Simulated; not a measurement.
# Which is lower?

The two ends of one reaction step of CH5NOSi, closed shell (PBE0-D4/def2-TZVP).

A:

```xyz
9
angstrom
H -0.7113 -0.1544 -2.3686
N -0.2892 -0.3882 -1.4828
C -0.4064 0.4782 -0.4490
Si 0.4020 0.0225 1.2352
O -1.0018 1.5347 -0.5386
H 0.2060 -1.2560 -1.3900
H 1.3860 1.0811 1.5614
H -0.6742 -0.0186 2.2528
H 1.0890 -1.2992 1.1796
```

B:

H1  (-1.226, 1.159, -1.795)
N2  (-0.098, -0.775, -1.533)
C3  (-0.250, 0.082, -0.615)
Si4  (0.393, 0.000, 1.172)
O5  (-0.941, 1.210, -0.868)
H6  (0.439, -1.576, -1.217)
H7  (1.306, 1.141, 1.431)
H8  (-0.747, 0.045, 2.121)
H9  (1.124, -1.285, 1.304)
(Å)

Basis: def2-TZVPP; cores frozen in the correlated methods. B3LYP uses VWN-RPA correlation.

Question: Which structure is lower at CCSD(T), and by how much? (To be estimated.)

Answer: The calculation gives: A, by 37.0 kJ/mol (electronic energy, against the other). By their contacts, A is CH₅NOSi ([NH2][C]([O])[SiH3]) and B is CH₅NOSi ([NH][C]([OH])[SiH3]).

All methods give the same order:

```
      method  E(B) − E(A) (kJ/mol)
       SPW92                  48.6
      PBE-D4                  49.2
     BLYP-D4                  48.6
   r2SCAN-D4                  48.1
      B97M-V                  46.0
     PBE0-D4                  47.2
    B3LYP-D4                  47.3
  r2SCAN0-D4                  46.4
    BHLYP-D4                  45.6
CAM-B3LYP-D4                  46.4
     wB97X-V                  45.3
     wB97M-V                  42.1
      B2PLYP                  45.3
    PBE-QIDH                  44.6
  RPA on PBE                  36.4
          HF                  44.5
         MP2                  40.5
        CCSD                  37.2
     CCSD(T)                  37.0
```

The T1 diagnostic stays at or below 0.017.

Labels in which every atom is bracketed show which atoms are joined, not bond orders.

For scale, one of the runs: CCSD(T)/def2-TZVPP, 205 basis functions, launched by `dft run in.yaml --threads 4 --pin off --events-out ev --progress --plain --max-ram 9574MiB`. Time: 38 s of wall clock on 4 CPU threads of an Arm Neoverse V2; the host was shared. Peak host memory: 2.7 GiB.
